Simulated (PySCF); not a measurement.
# Working out the electron affinity of Po

Po⁻ [Xe] 4f14 5d10 6s2 6p5 (2P) → Po [Xe] 4f14 5d10 6s2 6p4 (3P). All numbers are calculated (PySCF 2.14, a scalar-relativistic core potential, in aug-cc-pVDZ-PP with ECP60MDF). Frozen: 5s2 5p6 5d10. Energies in hartree (1 hartree = 27.21139 eV):

| part | Po⁻ (lower) | Po (upper) |
| --- | --- | --- |
| UHF | -236.754696 | -236.720110 |
| CCSD correlation | -0.089229 | -0.065545 |
| (T) | -0.002259 | -0.000954 |

Task: What does Hartree-Fock give?

Result: (-236.720110) − (-236.754696) = 0.034586 hartree = 0.941 eV.

Task: What do CCSD and CCSD(T) give?

Result: The CCSD correlation energies differ by 0.023684 hartree = 0.644 eV and the triples by 0.001305 hartree = 0.036 eV, so CCSD gives 1.585 eV and CCSD(T) 1.621 eV.

A double-zeta basis recovers only part of the correlation energy.
